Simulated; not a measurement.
An input meant for `CCCCCCCCCCCCP(=O)(O)O` (charge 0, singlet).

```yaml
crystal:
  periodic: [false, false, false]
  atoms:
    - {symbol: C, position_ang: [-6.957608, 0.385001, -0.530623]}
    - {symbol: C, position_ang: [-6.197948, -0.940858, -0.435914]}
    - {symbol: C, position_ang: [-4.720502, -0.808699, -0.036473]}
    - {symbol: C, position_ang: [-3.843937, -0.082785, -1.064775]}
    - {symbol: C, position_ang: [-2.369839, 0.061353, -0.660735]}
    - {symbol: C, position_ang: [-1.604751, -1.263592, -0.545621]}
    - {symbol: C, position_ang: [-0.097167, -1.110654, -0.301947]}
    - {symbol: C, position_ang: [0.269096, -0.463086, 1.039908]}
    - {symbol: C, position_ang: [1.771113, -0.454221, 1.353815]}
    - {symbol: C, position_ang: [2.620114, 0.396056, 0.402696]}
    - {symbol: C, position_ang: [4.102861, 0.421573, 0.782135]}
    - {symbol: C, position_ang: [4.955170, 1.264254, -0.172480]}
    - {symbol: P, position_ang: [6.695833, 1.334602, 0.321702]}
    - {symbol: O, position_ang: [7.054356, 1.865955, 1.681522]}
    - {symbol: O, position_ang: [7.161224, -0.227333, 0.075662]}
    - {symbol: O, position_ang: [7.364668, 2.185039, -0.919947]}
    - {symbol: H, position_ang: [-6.541409, 1.050410, -1.314586]}
    - {symbol: H, position_ang: [-8.027045, 0.222616, -0.774735]}
    - {symbol: H, position_ang: [-6.916053, 0.940879, 0.430098]}
    - {symbol: H, position_ang: [-6.263343, -1.477185, -1.409493]}
    - {symbol: H, position_ang: [-6.707703, -1.598500, 0.301225]}
    - {symbol: H, position_ang: [-4.649830, -0.277929, 0.941291]}
    - {symbol: H, position_ang: [-4.310983, -1.825808, 0.144351]}
    - {symbol: H, position_ang: [-3.907208, -0.619931, -2.039364]}
    - {symbol: H, position_ang: [-4.258914, 0.930726, -1.253188]}
    - {symbol: H, position_ang: [-1.852941, 0.704489, -1.407862]}
    - {symbol: H, position_ang: [-2.313013, 0.615963, 0.302423]}
    - {symbol: H, position_ang: [-2.040037, -1.882946, 0.270054]}
    - {symbol: H, position_ang: [-1.761000, -1.845630, -1.481320]}
    - {symbol: H, position_ang: [0.380430, -2.114695, -0.353122]}
    - {symbol: H, position_ang: [0.344914, -0.524164, -1.138285]}
    - {symbol: H, position_ang: [-0.264260, -1.004433, 1.852838]}
    - {symbol: H, position_ang: [-0.113568, 0.581243, 1.073662]}
    - {symbol: H, position_ang: [2.155274, -1.499896, 1.347618]}
    - {symbol: H, position_ang: [1.923030, -0.085449, 2.392199]}
    - {symbol: H, position_ang: [2.223878, 1.437095, 0.385623]}
    - {symbol: H, position_ang: [2.519985, 0.019068, -0.639041]}
    - {symbol: H, position_ang: [4.504074, -0.614610, 0.801899]}
    - {symbol: H, position_ang: [4.223911, 0.815800, 1.814598]}
    - {symbol: H, position_ang: [4.603982, 2.317217, -0.209129]}
    - {symbol: H, position_ang: [4.917364, 0.875832, -1.212504]}
    - {symbol: H, position_ang: [7.851147, -0.445941, 0.733384]}
    - {symbol: H, position_ang: [8.076635, 2.743173, -0.547562]}
basis:
  gaussian: {orbitals: "6-31++G**", final_grid: {core_spheres: 1, valence_spheres: 1, degree: 5}}
hamiltonian: {xc: {name: PBE}}
scf: {omitted_lower_state_checks: [starts]}
```

```sh
$ dft run in.yaml --threads 2 --pin off --events-out ev --progress --plain --max-ram 32768MiB --backend cuda --devices 0, --max-vram 18GiB
```

Output, abridged:

```
Functional definition: PBE
4714 factors; their error is unknown
mean field evaluation 1: about -28225.8889 eV, gradient 1.7e2 eV
mean field evaluation 2: about -27921.9763 eV, gradient 3.4e2 eV
mean field evaluation 4: about -28283.1081 eV, gradient 6.2e1 eV
mean field evaluation 8: about -28290.1790 eV, gradient 2.6e0 eV
mean field evaluation 16: about -28182.2055 eV, gradient 1.6e0 eV
mean field -28182.21278213 eV, -1035.6772171534 hartree, gradient 4.6e-5 eV, S^2 0.000000; 0 other end points of the search recorded, 0 dependent functions left out
reference -28182.21287606 eV, -1035.6772206053 hartree; 69, 69 occupied and 401, 401 virtual orbitals, 4714 factors
Total energy: -28182.21287606 eV, -1035.6772206053 hartree
Checks for a lower state left out: starts
```

In this input the integration grid is far too coarse. Self-consistency was reached. The result belongs to that input, not to the species as meant.

The 6-31G sets use Cartesian d functions.

Cost: the run behind this (43 atoms in its input) needed 8 s of wall time on one NVIDIA H100 GPU, with 2 threads of AMD EPYC 7R13. The host and GPU were shared, so the time is rough. The program was a development build.
